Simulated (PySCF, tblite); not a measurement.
Compound: C₃H₉NSeSi₂.
Atom-mapped SMILES: `[CH:1]#[C:2][Si@@H:3]([CH2:4][SeH:5])[NH:6][SiH3:7]` (hydrogens: H8 on C1; H9 on Si3; H10, H11 on C4; H12 on Se5; H13 on N6; H14, H15, H16 on Si7)

Jobs on this species (16 atoms, 96 electrons) with PySCF (density fitting). Hardware of each: one thread of an Arm Neoverse V1 (shared host). Times come from a shared host and carry two figures at best.

**Question.** Rank these jobs by wall time, shortest first.
A. PBE0/pcSseg-1; shieldings, charges and field gradients; 202 basis functions
C. CAM-B3LYP/def2-SVPD; 8 singlets by full TDDFT, 3 Tamm–Dancoff triplets, polarisability; 241 basis functions

**Answer.** A (43 s), C (86 s).

All jobs:

```json
{"level and settings": "PBE0/pcSseg-1", "work": "shieldings, charges and field gradients", "basis functions": "202", "SCF cycles": "13", "wall time": "43 s"}
{"level and settings": "CAM-B3LYP/def2-SVPD", "work": "8 singlets by full TDDFT, 3 Tamm–Dancoff triplets, polarisability", "basis functions": "241", "SCF cycles": "11", "wall time": "86 s"}
```
